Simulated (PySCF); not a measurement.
1,2-dichlorocyclobutene (C₄H₄Cl₂), SMILES C1CC(=C1Cl)Cl.

Coordinates come from a B3LYP-D3(BJ)/def2-SVP optimisation.

Two levels are set side by side: TDDFT-PBE/def2-SVPD (PySCF) and TDDFT-PBE0/def2-SVPD (PySCF). Vertical, same geometry. The lowest singlet is HOMO→LUMO+1 99 % with PBE and HOMO→LUMO+1 96 % with the other functional; states are paired by order. Differences are taken from unrounded values.

| quantity | TDDFT-PBE0 | TDDFT-PBE | TDDFT-PBE minus TDDFT-PBE0 |
|---|---|---|---|
| lowest singlet excitation (eV) | 6.18 | 5.66 | -0.52 |
| lowest triplet excitation (TDA) (eV) | 3.94 | 3.99 | 0.05 |
| first bright state (f over 0.05) (eV) | 6.35 | 5.99 | -0.36 |
| its oscillator strength | 0.31 | 0.26 | -0.05 |

A lower first singlet is the usual sign of a functional without exact exchange. Differences between two approximate levels are no errors against the true value.

Rough cost on one machine, each run with all the roots and properties that it gave: TDDFT-PBE0 against TDDFT-PBE about 5 times.
